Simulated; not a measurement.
Reactions of `[BH2][SnH]([Cl])[O]C`.

Computed with an electronic-structure code on PBE0-D4/def2-TZVP structures; ΔE is electronic, products minus reactants. CCSD(T)/CBS is the MP2 limit (def2-TZVPP, def2-QZVPP) plus CCSD(T) − MP2 in def2-TZVPP, frozen cores. This one scheme is used for every species. DFT in def2-TZVPP. def2 core potentials past Kr. For Sn outer-core shells are correlated without core-valence functions, which leaves a few kJ/mol of doubt a bond. Scalar relativity is left out up to krypton. One conformer a species, not always the lowest.

```json
{"reaction": "`[BH2][SnH]([Cl])[O]C` + `[OH][AlH][CH2]O[SiH3]` → `C[O][SnH]([Cl])[O][SiH3]` + `B[CH2][AlH][OH]`", "CCSD(T)/CBS(def2) (kJ/mol)": "-213"}
{"reaction": "`[BH2][SnH]([Cl])[O]C` + fluoromethane → `C[O][SnH]([F])[Cl]` + `BC`", "CCSD(T)/CBS(def2) (kJ/mol)": "?"}
{"reaction": "`[BH2][SnH]([Cl])[O]C` + `[OH][Zn][SiH3]` → `C[O][SnH]([OH])[Cl]` + `[BH2][Zn][SiH3]`", "CCSD(T)/CBS(def2) (kJ/mol)": "53"}
{"reaction": "`[BH2][SnH]([Cl])[O]C` + H–F → `C[O][SnH]([F])[Cl]` + BH₃", "CCSD(T)/CBS(def2) (kJ/mol)": "-56"}
```

Question: Fill in the missing values. (An estimate is asked.)

Answer: The calculation gave: `[BH2][SnH]([Cl])[O]C` + fluoromethane → `C[O][SnH]([F])[Cl]` + `BC`: -165.0 kJ/mol.

Largest T1 diagnostic: 0.016, for `[OH][Zn][SiH3]`.

Wall times of runs on species here (2 to 13 atoms): PBE0-D4/def2-TZVPP single point (12 runs), 0.15 to 8 s each on 2 to 4 threads, plus one NVIDIA H100 GPU for one of the runs; PBE0-D4/def2-TZVP vibrational analysis (8 runs), 1.2 s to 2.5 min each on 2 to 4 threads. They ran on various AMD EPYC and Arm Neoverse processors (where recorded). Some hosts and some GPUs were shared with other jobs. The program was a development build.
